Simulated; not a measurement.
[(Me)3Zr]2NH (C₆H₁₉NZr₂): single points at one geometry.

```yaml
crystal:
  periodic: [false, false, false]
  atoms:
    - {symbol: Zr, position_ang: [-1.133644, 0.142749, -1.420734]}
    - {symbol: C, position_ang: [-2.227519, -1.100943, 0.068030]}
    - {symbol: C, position_ang: [-0.199295, -1.228625, -2.916267]}
    - {symbol: C, position_ang: [-2.483246, 1.541252, -2.512691]}
    - {symbol: N, position_ang: [0.344390, 1.122703, -0.406569]}
    - {symbol: Zr, position_ang: [1.266072, 0.364339, 1.253372]}
    - {symbol: C, position_ang: [3.240790, 1.341370, 1.602727]}
    - {symbol: C, position_ang: [1.503137, -1.828219, 0.937161]}
    - {symbol: C, position_ang: [-0.028649, 0.681677, 3.044248]}
    - {symbol: H, position_ang: [-2.128280, -2.175133, -0.214002]}
    - {symbol: H, position_ang: [-1.866306, -1.000285, 1.116115]}
    - {symbol: H, position_ang: [-3.314001, -0.851420, 0.068776]}
    - {symbol: H, position_ang: [-0.919538, -2.040788, -3.176553]}
    - {symbol: H, position_ang: [0.033176, -0.680742, -3.859656]}
    - {symbol: H, position_ang: [0.741930, -1.712322, -2.573144]}
    - {symbol: H, position_ang: [-3.496303, 1.560948, -2.048716]}
    - {symbol: H, position_ang: [-2.114844, 2.590613, -2.553257]}
    - {symbol: H, position_ang: [-2.605372, 1.192695, -3.565006]}
    - {symbol: H, position_ang: [0.635933, 2.058717, -0.739202]}
    - {symbol: H, position_ang: [3.440018, 1.417850, 2.697545]}
    - {symbol: H, position_ang: [4.068927, 0.746318, 1.152493]}
    - {symbol: H, position_ang: [3.304536, 2.371823, 1.184601]}
    - {symbol: H, position_ang: [1.072103, -2.381708, 1.803211]}
    - {symbol: H, position_ang: [2.586108, -2.086835, 0.877037]}
    - {symbol: H, position_ang: [1.017291, -2.223683, 0.017598]}
    - {symbol: H, position_ang: [0.542310, 1.237078, 3.825047]}
    - {symbol: H, position_ang: [-0.968115, 1.243447, 2.853425]}
    - {symbol: H, position_ang: [-0.311600, -0.302847, 3.484401]}
basis:
  gaussian: {orbitals: STO-3G}
hamiltonian: {xc: hf}
scf: {omitted_lower_state_checks: [starts]}
output: {orbitals: {seedname: orbitals}}
```

The file start.molden holds the orbitals of an earlier run on this structure, at another level or in another basis.

```sh
$ dft run in.yaml --threads 4 --pin off --events-out ev --progress --plain --max-ram 6963MiB
```

Shortened log:

```
Functional definition: HF
1422 factors; integrals over basis functions are off by at most 8.5e-5 eV
mean field evaluation 1: about -198527.5412 eV, gradient 2.8e1 eV
mean field evaluation 2: about -198527.7684 eV, gradient 2.8e1 eV
mean field evaluation 4: about -198530.6768 eV, gradient 4.4e0 eV
mean field evaluation 8: about -198530.7374 eV, gradient 3.3e-2 eV
mean field -198530.73737364 eV, -7295.8700295142 hartree, gradient 8.4e-5 eV, S^2 0.000000; 0 other end points of the search recorded, 0 dependent functions left out
reference -198530.73737364 eV, -7295.8700295142 hartree; 71, 71 occupied and 37, 37 virtual orbitals, 1422 factors
Total energy: -198530.73737364 eV, -7295.8700295142 hartree
Checks for a lower state left out: starts
```

It took 1.8 s on 4 threads of Arm Neoverse V2 on a shared host.

First input, but with `gaussian: {orbitals: def2-TZVP, initial_orbitals: start.molden}`, `hamiltonian: {xc: pbe, dispersion: d4}`, `output: {forces: true, orbitals: {seedname: orbitals}}` (abridged; 11 s):

```
Functional definition: PBE
mean field -10577.54086527 eV, -388.7174570838 hartree, gradient 1.1e-5 eV, S^2 0.000000
Total energy: -10578.27315179 eV, -388.7443681173 hartree
Atom 0 force     0.006722     0.026590    -0.004061 eV/Å
Atom 1 force    -0.151477    -0.178386     0.219431 eV/Å
Atom 2 force     0.147172    -0.209379    -0.231786 eV/Å
Atom 3 force    -0.192318     0.197930    -0.163523 eV/Å
Atom 4 force     0.065969     0.217133    -0.073736 eV/Å
Atom 5 force     0.012949     0.025128    -0.012732 eV/Å
Atom 6 force     0.295360     0.149920     0.058109 eV/Å
Atom 7 force     0.029909    -0.314326    -0.058016 eV/Å
Atom 8 force    -0.197052     0.049600     0.256685 eV/Å
Atom 9 force    -0.034627     0.266777     0.080142 eV/Å
Atom 10 force    -0.105447    -0.033321    -0.274865 eV/Å
Atom 11 force     0.274435    -0.072986     0.002439 eV/Å
Atom 12 force     0.207281     0.218555     0.059455 eV/Å
Atom 13 force    -0.063946    -0.164538     0.258846 eV/Å
Atom 14 force    -0.275175     0.138425    -0.105180 eV/Å
Atom 15 force     0.254305    -0.000536    -0.124021 eV/Å
Atom 16 force    -0.101204    -0.278819     0.011872 eV/Å
Atom 17 force     0.022194     0.095406     0.264806 eV/Å
Atom 18 force    -0.069948    -0.225112     0.079845 eV/Å
Atom 19 force    -0.041179    -0.016986    -0.299501 eV/Å
Atom 20 force    -0.220590     0.167405     0.130650 eV/Å
Atom 21 force    -0.011984    -0.291259     0.116252 eV/Å
Atom 22 force     0.116792     0.128677    -0.224593 eV/Å
Atom 23 force    -0.277928     0.055145     0.019444 eV/Å
Atom 24 force     0.134833     0.094094     0.251819 eV/Å
Atom 25 force    -0.149420    -0.144147    -0.191619 eV/Å
Atom 26 force     0.255968    -0.152248     0.052488 eV/Å
Atom 27 force     0.068407     0.251257    -0.098651 eV/Å
Dipole moment:     0.050294     0.191961    -0.055770 e Å
Checks for a lower state left out: starts
```

As the first input, with `gaussian: {orbitals: def2-SVP, initial_orbitals: start.molden}`, `hamiltonian: {xc: pbe0, dispersion: d4}` (abridged; 9.5 s):

```
Functional definition: PBE0
mean field -10567.98277932 eV, -388.3662039038 hartree, gradient 1.1e-5 eV, S^2 0.000000
Total energy: -10568.62950383 eV, -388.3899705915 hartree
Checks for a lower state left out: starts
```

First input, but with `gaussian: {orbitals: def2-TZVP, initial_orbitals: start.molden}`, `hamiltonian: {xc: {name: revPBE}, dispersion: d4}` (abridged; 10 s):

```
Functional definition: revPBE
mean field -10588.02419960 eV, -389.1027125149 hartree, gradient 2.5e-5 eV, S^2 0.000000
Total energy: -10589.80667240 eV, -389.1682171819 hartree
Checks for a lower state left out: starts
```

Geometry: PBE-D4/def2-SVP.

In the def2 sets Zr takes a core potential, while STO-3G treats all electrons; there is no spin–orbit coupling.
